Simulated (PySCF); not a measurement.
Polarisability and C₆ of At⁺ (astatine, charge +1)

[Xe] 4f14 5d10 6s2 6p4, high-spin 3P determinant. All numbers are calculated (PySCF 2.14, scalar relativity through the core potential, in aug-cc-pV5Z-PP with ECP60MDF). Coupled (time-dependent) response in atomic units; α is the mean over directions.

| method | mean α (bohr³) | α xx, yy, zz | C₆ (like pair) | S(−4) |
| --- | --- | --- | --- | --- |
| PBE0 | 24.07 | 23.08, 26.04, 23.08 | 239.5 | 103.8 |

S(−4) is the Cauchy moment in α(ω) = α(0) + S(−4) ω² + …

Spin-orbit coupling is absent.

α(iu) at PBE0:

```tsv
u (hartree)	α(iu) (bohr³)
0	24.07
0.0500	23.81
0.100	23.09
0.200	20.65
0.300	17.73
0.500	12.61
0.750	8.502
1.00	6.124
1.50	3.719
2.00	2.572
3.00	1.487
5.00	0.6895
```

A single London oscillator, α(iu) = α/(1 + u²/ω²), gives C₆ = (3/4) ω α². Matching the computed C₆ needs ω = 4 × 239.5 / (3 × 24.07²) = 0.551 hartree.

For an ion, C₆ is the dispersion term alone; charge-induced terms of lower order in 1/R come first.

The components differ because the open shell of this determinant is not spherical; for a pure term their mean is the scalar polarisability.

Energies and moments cover only the electrons outside the core potential. Spin-orbit coupling is strong in this species (close to jj coupling), so the high-spin LS determinant is a model state, not a physical level.

Run time: the PySCF run behind this took 58 s of wall time on 2 threads of Arm Neoverse V2. The host was shared with other jobs. Work shared with other runs, such as the integrals, isn't counted.
